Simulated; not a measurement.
# Nudged elastic band run: CH₅FOSi

Input:

```yaml
crystal:
  periodic: [false, false, false]
  atoms:
    - { symbol: Si, position_ang: [0.397453, 0.036267, -0.045627] }
    - { symbol: O, position_ang: [0.638195, -0.315401, 1.523529] }
    - { symbol: C, position_ang: [-0.272425, -0.408547, 2.579598] }
    - { symbol: H, position_ang: [-0.93451, -1.267477, 2.452457] }
    - { symbol: H, position_ang: [0.283789, -0.532752, 3.507282] }
    - { symbol: H, position_ang: [-0.882464, 0.495405, 2.660761] }
    - { symbol: H, position_ang: [1.69805, 0.036781, -0.719366] }
    - { symbol: H, position_ang: [-0.335241, 1.304714, -0.204388] }
    - { symbol: F, position_ang: [-0.524149, -1.098991, -0.718846] }
basis:
  gaussian: { orbitals: def2-SVP }
hamiltonian:
  xc: hf
neb:
  order_check: false
  images: 5
  f_tol: 0.05
  max_iterations: 60
  initial_path: linear
  final_atoms:
    - { symbol: Si, position_ang: [0.159587, 0.29753228, -0.70019855] }
    - { symbol: O, position_ang: [0.82058043, -0.10690952, 1.20557041] }
    - { symbol: C, position_ang: [-0.05197933, -0.4103628, 2.28665286] }
    - { symbol: H, position_ang: [-0.48535096, -1.39914693, 2.15905106] }
    - { symbol: H, position_ang: [0.49954373, -0.34701816, 3.22304461] }
    - { symbol: H, position_ang: [-0.83818282, 0.33659578, 2.27329303] }
    - { symbol: H, position_ang: [1.59871138, -0.6480448, 1.21132551] }
    - { symbol: H, position_ang: [-0.66182783, 1.42375648, -0.0959498] }
    - { symbol: F, position_ang: [-0.97238361, -0.89640332, -0.52738911] }
```

Launched with:

```bash
$ dft run input.yaml --threads 1 --pin off --max-ram 2048MiB --backend cpu --events-out ev --progress --plain --runs-dir out
```

Output, in part (warnings, iteration lines, the closing report on the highest movable image, with atoms numbered from 0):

```
NEB end point (image 0): max|allowed force component| = 2.756e-2 eV/Å (the criterion of neb.relax_end_points is 1.000e-2)
NEB end point (image 6): max|allowed force component| = 2.914e-2 eV/Å (the criterion of neb.relax_end_points is 1.000e-2)
NEB iter   1: max|band force component| = 4.807e0 eV/Å  barrier→ = 4.5422 eV  barrier← = 2.0922 eV  Δτ_max = 0.1977 Å  (236 SCF iters)
NEB iter   2: max|band force component| = 2.454e0 eV/Å  barrier→ = 4.2290 eV  barrier← = 1.7790 eV  Δτ_max = 0.1991 Å  (161 SCF iters)
NEB iter   3: max|band force component| = 1.207e0 eV/Å  barrier→ = 3.9090 eV  barrier← = 1.4590 eV  Δτ_max = 0.1984 Å  (155 SCF iters)
NEB iter   4: max|band force component| = 1.241e0 eV/Å  barrier→ = 3.6462 eV  barrier← = 1.1962 eV  Δτ_max = 0.1014 Å  (157 SCF iters)
NEB iter   5: max|band force component| = 7.797e-1 eV/Å  barrier→ = 3.4028 eV  barrier← = 0.9528 eV  Δτ_max = 0.1003 Å  (162 SCF iters)
NEB iter   6: max|band force component| = 7.747e-1 eV/Å  barrier→ = 3.2700 eV  barrier← = 0.8200 eV  Δτ_max = 0.0500 Å  (161 SCF iters)
NEB iter   7: max|band force component| = 7.067e-1 eV/Å  barrier→ = 3.1822 eV  barrier← = 0.7322 eV  Δτ_max = 0.0998 Å  (160 SCF iters)
NEB iter   8: max|band force component| = 6.529e-1 eV/Å  barrier→ = 3.0868 eV  barrier← = 0.6368 eV  Δτ_max = 0.1974 Å  (158 SCF iters)
NEB iter   9: max|band force component| = 5.282e-1 eV/Å  barrier→ = 3.0349 eV  barrier← = 0.5849 eV  Δτ_max = 0.1980 Å  (158 SCF iters)
NEB iter  10: max|band force component| = 5.136e-1 eV/Å  barrier→ = 3.0412 eV  barrier← = 0.5912 eV  Δτ_max = 0.0712 Å  (156 SCF iters)
NEB iter  11: max|band force component| = 4.328e-1 eV/Å  barrier→ = 3.0068 eV  barrier← = 0.5567 eV  CI = image 4  Δτ_max = 0.2000 Å  (162 SCF iters)
NEB iter  12: max|band force component| = 1.613e0 eV/Å  barrier→ = 3.0275 eV  barrier← = 0.5775 eV  CI = image 4  Δτ_max = 0.1027 Å  (158 SCF iters)
NEB iter  13: max|band force component| = 2.454e0 eV/Å  barrier→ = 3.1367 eV  barrier← = 0.6867 eV  CI = image 4  Δτ_max = 0.2000 Å  (162 SCF iters)
NEB iter  14: max|band force component| = 2.905e0 eV/Å  barrier→ = 3.1633 eV  barrier← = 0.7133 eV  CI = image 4  Δτ_max = 0.1975 Å  (150 SCF iters)
NEB iter  15: max|band force component| = 3.272e0 eV/Å  barrier→ = 3.2563 eV  barrier← = 0.8063 eV  CI = image 4  Δτ_max = 0.2000 Å  (160 SCF iters)
NEB iter  16: max|band force component| = 3.400e0 eV/Å  barrier→ = 3.4340 eV  barrier← = 0.9840 eV  CI = image 4  Δτ_max = 0.2000 Å  (159 SCF iters)
NEB iter  17: max|band force component| = 4.073e0 eV/Å  barrier→ = 3.6002 eV  barrier← = 1.1501 eV  CI = image 4  Δτ_max = 0.2000 Å  (159 SCF iters)
NEB iter  18: max|band force component| = 4.759e0 eV/Å  barrier→ = 3.7811 eV  barrier← = 1.3310 eV  CI = image 4  Δτ_max = 0.1985 Å  (160 SCF iters)
NEB iter  19: max|band force component| = 5.168e0 eV/Å  barrier→ = 3.9482 eV  barrier← = 1.4982 eV  CI = image 4  Δτ_max = 0.1969 Å  (160 SCF iters)
NEB iter  20: max|band force component| = 5.057e0 eV/Å  barrier→ = 4.0587 eV  barrier← = 1.6087 eV  CI = image 4  Δτ_max = 0.2000 Å  (159 SCF iters)
NEB iter  21: max|band force component| = 4.591e0 eV/Å  barrier→ = 4.3801 eV  barrier← = 1.9301 eV  CI = image 4  Δτ_max = 0.1999 Å  (158 SCF iters)
NEB iter  22: max|band force component| = 3.975e0 eV/Å  barrier→ = 5.8398 eV  barrier← = 3.3898 eV  CI = image 4  Δτ_max = 0.1953 Å  (165 SCF iters)
NEB iter  23: max|band force component| = 3.825e0 eV/Å  barrier→ = 5.1790 eV  barrier← = 2.7290 eV  CI = image 4  Δτ_max = 0.1985 Å  (159 SCF iters)
NEB iter  24: max|band force component| = 2.645e0 eV/Å  barrier→ = 4.3068 eV  barrier← = 1.8568 eV  CI = image 4  Δτ_max = 0.2000 Å  (159 SCF iters)
NEB iter  25: max|band force component| = 2.100e0 eV/Å  barrier→ = 3.9122 eV  barrier← = 1.4622 eV  CI = image 4  Δτ_max = 0.1961 Å  (157 SCF iters)
NEB iter  26: max|band force component| = 2.048e0 eV/Å  barrier→ = 3.7637 eV  barrier← = 1.3137 eV  CI = image 4  Δτ_max = 0.1982 Å  (155 SCF iters)
NEB iter  27: max|band force component| = 2.291e0 eV/Å  barrier→ = 3.8926 eV  barrier← = 1.4426 eV  CI = image 4  Δτ_max = 0.2000 Å  (153 SCF iters)
NEB iter  28: max|band force component| = 1.800e0 eV/Å  barrier→ = 4.1228 eV  barrier← = 1.6728 eV  CI = image 4  Δτ_max = 0.2000 Å  (155 SCF iters)
NEB iter  29: max|band force component| = 2.005e0 eV/Å  barrier→ = 4.4633 eV  barrier← = 2.0133 eV  CI = image 4  Δτ_max = 0.2000 Å  (152 SCF iters)
NEB iter  30: max|band force component| = 1.840e0 eV/Å  barrier→ = 4.7220 eV  barrier← = 2.2720 eV  CI = image 4  Δτ_max = 0.1003 Å  (157 SCF iters)
NEB iter  31: max|band force component| = 1.151e0 eV/Å  barrier→ = 4.5018 eV  barrier← = 2.0517 eV  CI = image 4  Δτ_max = 0.1974 Å  (161 SCF iters)
NEB iter  32: max|band force component| = 4.329e-1 eV/Å  barrier→ = 4.3390 eV  barrier← = 1.8889 eV  CI = image 4  Δτ_max = 0.2000 Å  (159 SCF iters)
NEB iter  33: max|band force component| = 1.967e-1 eV/Å  barrier→ = 4.3281 eV  barrier← = 1.8781 eV  CI = image 4  Δτ_max = 0.1952 Å  (156 SCF iters)
NEB iter  34: max|band force component| = 1.708e-1 eV/Å  barrier→ = 4.3266 eV  barrier← = 1.8766 eV  CI = image 4  Δτ_max = 0.1052 Å  (161 SCF iters)
NEB iter  35: max|band force component| = 1.950e-1 eV/Å  barrier→ = 4.3262 eV  barrier← = 1.8762 eV  CI = image 4  Δτ_max = 0.0533 Å  (165 SCF iters)
NEB iter  36: max|band force component| = 1.273e-1 eV/Å  barrier→ = 4.3260 eV  barrier← = 1.8760 eV  CI = image 4  Δτ_max = 0.0534 Å  (157 SCF iters)
NEB iter  37: max|band force component| = 6.049e-2 eV/Å  barrier→ = 4.3260 eV  barrier← = 1.8760 eV  CI = image 4  Δτ_max = 0.0605 Å  (149 SCF iters)
NEB iter  38: max|band force component| = 5.914e-2 eV/Å  barrier→ = 4.3259 eV  barrier← = 1.8759 eV  CI = image 4  Δτ_max = 0.0163 Å  (149 SCF iters)
NEB iter  39: max|band force component| = 2.170e-2 eV/Å  barrier→ = 4.3259 eV  barrier← = 1.8759 eV  CI = image 4  Δτ_max = 0.0000 Å  (300 SCF iters)
Total energy: -13705.99042071 eV, -503.6858577071 hartree
Atom 0 at     0.074662     0.237617    -0.382377 Å, force    -0.000861    -0.002492     0.001491 eV/Å
Atom 1 at     0.610554     0.172137     1.351078 Å, force    -0.003041     0.000939     0.001031 eV/Å
Atom 2 at     0.052567    -0.539657     2.435982 Å, force    -0.000653    -0.000681     0.001082 eV/Å
Atom 3 at    -0.152970    -1.574168     2.161462 Å, force     0.000124     0.000670     0.000044 eV/Å
Atom 4 at     0.753444    -0.513961     3.267118 Å, force     0.000138     0.000099    -0.000078 eV/Å
Atom 5 at    -0.880333    -0.063226     2.735179 Å, force    -0.000187     0.000116     0.000336 eV/Å
Atom 6 at     1.365112    -0.283773     0.444930 Å, force     0.001762    -0.000834    -0.004148 eV/Å
Atom 7 at    -0.542549     1.571061    -0.602197 Å, force    -0.000264    -0.000347     0.000277 eV/Å
Atom 8 at    -1.211788    -0.756030    -0.375776 Å, force     0.002981     0.002531    -0.000035 eV/Å
Dipole moment:     0.146255    -0.027492     0.373308 e Å
```

The run converged. The profile has 2 maxima (images 2, 4) with wells between them (image 3): this band takes more than one step, which may be the mechanism or a detour left from its start path. Neighbouring images differ by up to 4.3 eV, so the band resolves the path poorly. Another band between the same ends (5 images) ends at a top of the same energy, where a vibrational analysis finds 1 clearly imaginary mode. The orbitals stay closed-shell, which can raise the energy where a bond breaks towards radicals; this wasn't checked here.

Final band (atoms are numbered from 1 in the order of the input):

| image | path coordinate (Å) | energy (kcal/mol) | Si1–H7 (Å) | O2–H7 (Å) |
| --- | --- | --- | --- | --- |
| 0 | 0.00 | 0.0 | 1.46 | 2.51 |
| 1 | 2.51 | 0.1 | 1.46 | 2.51 |
| 2 | 5.02 | 1.1 | 1.47 | 2.54 |
| 3 | 7.54 | 0.1 | 1.47 | 2.56 |
| 4 | 10.05 | 99.8 | 1.62 | 1.26 |
| 5 | 10.82 | 59.1 | 2.38 | 0.95 |
| 6 | 11.60 | 56.5 | 2.57 | 0.95 |

The run took 3.3 min on 1 thread of Arm Neoverse V2, with other jobs on the host, peak memory 0.15 GiB.
